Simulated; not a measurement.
Reactions of `CC1=CC(C)=[O+][Sn-]([OH])[O]1`.

Gas-phase electronic energies from the program, PBE0-D4/def2-TZVP geometries. CCSD(T)/CBS is the MP2 limit (def2-TZVPP, def2-QZVPP) plus CCSD(T) − MP2 in def2-TZVPP, frozen cores. This one scheme is used for every species, atoms too. For atomizations the MP2-based limit and the directly extrapolated one differ by several kJ/mol either way, and by 10 to 25 for some Ge, Se and Sn compounds, so smaller differences from it don't rank the levels. Functionals use def2-TZVPP. B3LYP here is the variant with VWN-RPA as its local correlation; programs differ in this. No spin–orbit coupling; open shells (•) take unrestricted orbitals. Spin–orbit coupling would lower the free atoms: a little for C, O; strongly for Sn. Elements past krypton have def2 core potentials. For Sn outer-core shells are correlated without core-valence functions, so the limit isn't a true one: a few kJ/mol of doubt a bond, and 10 to 20 or more in all where bonds break to atoms. Each species was taken in one conformer, which may not be the lowest.

| reaction | CCSD(T)/CBS(def2) (kcal/mol) |
| --- | --- |
| `CC1=CC(C)=[O+][Sn-]([OH])[O]1` + `OB(Cl)Cl` → `CC1=CC(C)=[O+][B-](Cl)(Cl)O1` + `[OH][Sn][OH]` | 8.7 |
| `CC1=CC(C)=[O+][Sn-]([OH])[O]1` + CH₃SH → `CS/C(C)=C/C(C)=O` + `[OH][Sn][OH]` | 20.4 |
| `CC1=CC(C)=[O+][Sn-]([OH])[O]1` + HCl → `CC1=CC(C)=[O+][Sn-]([Cl])[O]1` + H₂O | ? |
| `CC1=CC(C)=[O+][Sn-]([OH])[O]1` → 5 C• + 8 H• + 3 O• + Sn• | 1736.0 |

(1) Fill in the missing values. (An estimate is asked.)

Largest T1 diagnostic: 0.018, for `[OH][Sn][OH]`.

Answers

(1) Computed: `CC1=CC(C)=[O+][Sn-]([OH])[O]1` + HCl → `CC1=CC(C)=[O+][Sn-]([Cl])[O]1` + H₂O: -20.0 kcal/mol.

Wall times of runs on species here (2 to 18 atoms): PBE0-D4/def2-TZVPP single point (9 runs), 0.2 to 18 s each on 2 to 5 threads, plus one NVIDIA H100 GPU for 4 of the runs; CCSD(T)/def2-TZVPP single point (9 runs), 0.25 to 35 s each on 2 to 5 threads, plus one NVIDIA H100 GPU for 5 of the runs. They ran on AMD EPYC 7R13 or Intel Xeon 6975P-C (where recorded). Some hosts and some GPUs were shared with other jobs. The program was a development build.
